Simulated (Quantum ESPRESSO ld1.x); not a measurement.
The francium ion Fr13+, configuration [Xe] 4f14 5d6. Calculated with ld1.x of Quantum ESPRESSO 7.5: non-relativistic Kohn-Sham, LDA (Slater exchange, VWN5 correlation), spin-unpolarised, spherical densities, point nucleus; relativity is left out, which matters for an element this heavy.

X-ray form factor f0, the Fourier transform of the density (f0(0) = 74):

| sin(theta)/lambda (1/angstrom) | f0 (electrons) |
|---|---|
| 0.05 | 73.662 |
| 0.1 | 72.668 |
| 0.15 | 71.077 |
| 0.2 | 68.978 |
| 0.25 | 66.482 |
| 0.3 | 63.709 |
| 0.4 | 57.794 |
| 0.5 | 52.010 |
| 0.6 | 46.810 |
| 0.8 | 38.512 |
| 1 | 32.264 |
| 1.25 | 26.040 |
| 1.5 | 21.219 |
| 2 | 15.502 |

Cost: the run behind this took 1.1 s of wall time on one thread (processor not recorded).
